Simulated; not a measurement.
`C[Si](Cl)(Cl)I` + `C#[C][AlH][F]` → `C[SiH](Cl)I` + `C#[C][Al]([F])[Cl]`  (redistribution)

Computed with an electronic-structure code on PBE0-D4/def2-TZVP structures; ΔE is electronic, products minus reactants. CCSD(T)/CBS adds triple-zeta CCSD(T) − MP2 to the extrapolated MP2 energy (def2 sets, frozen cores). DFT in def2-TZVPP. B3LYP here is the variant with VWN-RPA as its local correlation; programs differ in this. Elements past krypton have def2 core potentials. For I outer-core shells are correlated without core-valence functions, which leaves a few kJ/mol of doubt a bond.

`C[Si](Cl)(Cl)I`:

```xyz
8

C     0.455    0.745    0.616
Si   -0.392   -0.526   -0.420
Cl   -1.324   -1.898    0.772
Cl   -1.810    0.356   -1.596
I     1.201   -1.680   -1.846
H    -0.279    1.252    1.247
H     0.944    1.481   -0.024
H     1.205    0.270    1.250
```

`C#[C][AlH][F]`:

Cartesian coordinates in Å:
```
C -0.305 1.034 -1.503
C -0.112 0.359 -0.518
Al 0.245 -0.708 1.006
F -0.960 -0.887 2.111
H -0.479 1.630 -2.371
H 1.611 -1.427 1.275
```

`C[SiH](Cl)I`:

Cartesian coordinates in Å:
```
C 0.784 -0.687 -0.147
Si -0.472 0.647 0.116
Cl -0.956 0.755 2.107
I -2.481 0.170 -1.182
H 1.057 -0.741 -1.203
H 1.680 -0.473 0.442
H 0.384 -1.655 0.160
H 0.004 1.985 -0.294
```

`C#[C][Al]([F])[Cl]`:

```xyz
6

C    -0.139    1.562    1.048
C    -0.003    0.558    0.389
Al    0.182   -1.000   -0.643
F     1.629   -1.759   -0.729
Cl   -1.409   -1.809   -1.695
H    -0.260    2.448    1.630
```

```tsv
level	ΔE (kJ/mol)	difference from CCSD(T)/CBS
r2SCAN-D4	-63.9	-1.0
B3LYP-D4	-59.9	3.0
CAM-B3LYP-D4	-62.2	0.7
ωB97X-V	-61.0	1.9
ωB97M-V	-59.1	3.8
PBE	-60.4	2.5
B3LYP	-67.0	-4.1
CAM-B3LYP	-66.1	-3.2
HF/def2-TZVPP	-76.1	-13.2
CCSD(T)/def2-TZVPP	-65.1	-2.2
CCSD(T)/CBS	-62.9	0
```

Largest T1 diagnostic among the species: 0.013.

In def2-TZVPP, CCSD(T) changes the Hartree–Fock value by +11.0 kJ/mol (the triples alone add +2.4 kJ/mol) and MP2 changes it by +14.7 kJ/mol. The D4 term adds +7.1 kJ/mol with B3LYP and +3.7 kJ/mol with PBE0; it sums over pairs of atoms, weighted by their polarisabilities, and B3LYP, whose exchange is more repulsive, gets the larger term. From BLYP to BHLYP (50 % exact exchange), in def2-TZVPP and without D4, ΔE moves by −4.5 kJ/mol.

CCSD(T)/CBS has its own doubt, a few kJ/mol and more with outer-core shells, so smaller differences from it don't rank the levels.

Wall-clock times of runs on species here (6 to 8 atoms): PBE0-D4/def2-TZVPP single point (4 runs), 1.8 to 3.7 s each; r2SCAN-D4/def2-TZVPP single point (4 runs), 3 to 4.4 s each; wB97X-V/def2-TZVPP single point (4 runs), 5.5 to 7 s each; B97M-V/def2-TZVPP single point (4 runs), 5 to 8.5 s each; PBE0-D4/def2-TZVP relaxation (4 runs), 14 to 20 s each; PBE0-D4/def2-TZVP vibrational analysis (4 runs), 58 to 96 s each. They ran on 2 to 4 threads of Arm Neoverse V2 or Intel Xeon Platinum 8581C (where recorded). Some hosts were shared with other jobs. The program was a development build.
